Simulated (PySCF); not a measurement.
Species: C₄H₅NOS.
SMILES with atom numbers: `[CH3:1][O:2][c:3]1[cH:4][cH:5][s:6][n:7]1`

Cartesian coordinates in Å at the GFN2-xTB level; atoms count from 1:
```
atom  x, y, z in Å
C1    -1.8886    0.4085    1.0481
O2    -0.7458   -0.4222    0.9726
C3     0.1295   -0.1145    0.0110
C4     1.3222   -0.8700   -0.1792
C5     2.0262   -0.3492   -1.2168
S6     1.1918    1.0022   -1.8685
N7    -0.0501    0.8891   -0.8099
H8    -2.4847    0.0253    1.8736
H9    -1.5985    1.4452    1.2349
H10   -2.4561    0.3686    0.1154
H11    1.5939   -1.7155    0.4218
H12    2.9614   -0.6683   -1.6290
```

Probes without a nucleus sit at each ring's centroid and 1 Å off its mean plane on both sides; NICS is minus the shielding there, NICSzz its component along the normal. Level: GIAO PBE0/pcSseg-1 (PySCF, non-relativistic, gas phase) on the GFN2-xTB geometry, one conformer.

Ring bond lengths (Å), with Mayer bond orders in brackets: C3–C4 1.425 (1.19), C4–C5 1.358 (1.57), C5–S6 1.717 (1.19), S6–N7 1.636 (1.12), N7–C3 1.309 (1.56).

Task: What do the NICS probes read (ppm)?

Result: 
| ring | type | NICS(0) | NICS(1), two faces | NICS(1)zz, two faces | rms pucker (Å) | centre to ring atoms, mean (Å) |
| --- | --- | --- | --- | --- | --- | --- |
| C3–C4–C5–S6–N7 | 5-membered ring with N and S; formal bonds all aromatic | -12.7 | -10.7 / -10.7 | -25.6 / -25.6 | 0.00 | 1.26 |

Task: What can be read from them?

Result: 
- C3–C4–C5–S6–N7: mean NICS(1)zz -25.6 ppm, shielded, aromatic by this magnetic criterion (flat ring, no four-coordinate atom).

Cost: the PBE0/pcSseg-1 NMR shielding run behind this (12 atoms in its input) took 25 s of wall time on one thread of Arm Neoverse N1, with a peak memory of 0.71 GiB. The host was shared with other jobs, which can slow a run.
